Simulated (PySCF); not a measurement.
FH₇OSi₃, SMILES O[Si@@H](F)[SiH2][SiH3]. Atoms are numbered in the order given.

```xyz
12

O     -1.0467     1.5448    -0.5045
Si    -1.3401     0.2209     0.4520
F     -2.1408    -0.9094    -0.4108
Si     0.7955    -0.5799     0.9568
Si     2.1401    -0.0117    -0.8808
H     -1.7953     2.0891    -0.7789
H     -2.2467     0.5643     1.5876
H      1.3107     0.0765     2.2007
H      0.7562    -2.0590     1.1784
H      2.2819     1.4728    -0.9465
H      3.4991    -0.6246    -0.7630
H      1.4990    -0.5030    -2.1373
```

Coordinates come from a r2SCAN-D4/def2-SVP optimisation. The structure was generated by enumeration; whether it is a known compound was not checked. One conformer was computed; it need not be the lowest.

Calculation: CAM-B3LYP/def2-TZVP in PySCF.

ESP charges are fitted to the potential on shells at 1.4 to 2.0 van der Waals radii. Atomic charges (e):

```json
[
 {"atom": "O1", "Löwdin": "-0.12", "meta-Löwdin": "-0.75", "IAO": "-0.80", "Mulliken": "___", "ESP fit": "-0.68"},
 {"atom": "Si2", "Löwdin": "-0.03", "meta-Löwdin": "1.06", "IAO": "1.17", "Mulliken": "0.61", "ESP fit": "0.62"},
 {"atom": "F3", "Löwdin": "-0.03", "meta-Löwdin": "-0.52", "IAO": "-0.55", "Mulliken": "___", "ESP fit": "-0.29"},
 {"atom": "Si4", "Löwdin": "0.07", "meta-Löwdin": "0.10", "IAO": "0.14", "Mulliken": "___", "ESP fit": "0.09"},
 {"atom": "Si5", "Löwdin": "0.13", "meta-Löwdin": "0.26", "IAO": "0.36", "Mulliken": "0.11", "ESP fit": "0.18"},
 {"atom": "H6", "Löwdin": "0.18", "meta-Löwdin": "0.35", "IAO": "0.37", "Mulliken": "___", "ESP fit": "0.46"},
 {"atom": "H7", "Löwdin": "-0.05", "meta-Löwdin": "-0.13", "IAO": "-0.17", "Mulliken": "-0.07", "ESP fit": "-0.12"},
 {"atom": "H8", "Löwdin": "-0.02", "meta-Löwdin": "-0.07", "IAO": "-0.10", "Mulliken": "-0.03", "ESP fit": "-0.05"},
 {"atom": "H9", "Löwdin": "-0.02", "meta-Löwdin": "-0.07", "IAO": "-0.10", "Mulliken": "-0.02", "ESP fit": "-0.05"},
 {"atom": "H10", "Löwdin": "-0.03", "meta-Löwdin": "-0.08", "IAO": "-0.11", "Mulliken": "-0.03", "ESP fit": "-0.05"},
 {"atom": "H11", "Löwdin": "-0.04", "meta-Löwdin": "-0.08", "IAO": "-0.11", "Mulliken": "-0.04", "ESP fit": "-0.06"},
 {"atom": "H12", "Löwdin": "-0.03", "meta-Löwdin": "-0.08", "IAO": "-0.11", "Mulliken": "-0.03", "ESP fit": "-0.04"}
]
```

### Question
Some entries are withheld; supply them. (Estimate from the structure and the level; the computed values follow.)

### Answer

- O1, Mulliken: -0.52
- F3, Mulliken: -0.33
- Si4, Mulliken: 0.03
- H6, Mulliken: 0.32

### Question
Give the Mayer and Wiberg (Löwdin basis) orders of the bonds. (The exact figures need the calculation; the answer reports its results.)

### Answer

| bond | Mayer | Wiberg |
|---|---|---|
| O1–Si2 | 1.18 | 1.69 |
| Si2–F3 | 1.06 | 1.68 |
| Si2–Si4 | 0.93 | 1.07 |
| Si4–Si5 | 0.95 | 1.15 |
| O1–H6 | 0.88 | 1.01 |
| Si2–H7 | 0.93 | 0.93 |
| Si4–H8 | 0.94 | 0.93 |
| Si4–H9 | 0.94 | 0.93 |
| Si5–H10 | 0.95 | 0.96 |
| Si5–H11 | 0.95 | 0.96 |
| Si5–H12 | 0.95 | 0.96 |
